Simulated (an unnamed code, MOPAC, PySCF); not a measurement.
Noncovalent pair: HF (SMILES F) (first 2 atoms) with H4OSi (SMILES O[SiH3]); geometry from B3LYP-D3(BJ)/def2-TZVP, rigid monomers moved along the line of their centres of mass till H2···O3 is 3.02 Å.
(charge 0, multiplicity 1):
```xyz
8

F      1.01146    -1.02786     0.18954
H      0.84095    -0.83434     1.09638
O     -0.00611     0.01678     3.86662
Si    -1.20927     1.03987     4.41413
H      0.54667    -0.44033     4.50627
H     -2.18016     0.29177     5.24341
H     -1.84575     1.56407     3.19446
H     -0.62313     2.13206     5.22254
```

Interaction energies are E(AB) − E(A) − E(B) at the monomers' geometry in the complex; basis-set methods are counterpoise corrected. Rows marked so take none.

Cores are frozen in the correlated methods. CBS(a, b) extrapolates the correlation energy as X⁻³ and adds the Hartree–Fock energy of set b. Rows in 3-21G, 6-31G* carry no dispersion term and start afresh at each structure (6-31G* with six Cartesian d functions). MP2/6-31G* freezes PySCF's default core. The state reached by PM6, PM7 isn't checked; PM7 holds dispersion and hydrogen-bond terms.

Programs: the unnamed code with Gaussian orbitals; MOPAC for PM6, PM7 (differences of heats of formation); PySCF for 3-21G rows, 6-31G* rows, the dispersion terms.

```
level                                                                 interaction energy (kJ/mol)
--------------------------------------------------------------------  ---------------------------
PM6                                                                                          -5.0
PM7                                                                                          -8.3
HF/3-21G (no counterpoise)                                                                  -15.7
HF/6-31G*                                                                                   -11.7
BP86/6-31G* (no counterpoise)                                                               -10.5
B3LYP-D4/def2-TZVPPD                                                                        -10.0
wB97X-V/def2-TZVPPD                                                                         -10.3
MP2/6-31G*                                                                                      ?
MP2/CBS(aug-cc-pV(D+d)Z, aug-cc-pV(T+d)Z) + ΔCCSD(T)/aug-cc-pV(D+d)Z                        -10.2
```

Q: Some entries are withheld; supply them.

A: 
- MP2/6-31G*, interaction energy (kJ/mol): -11.1
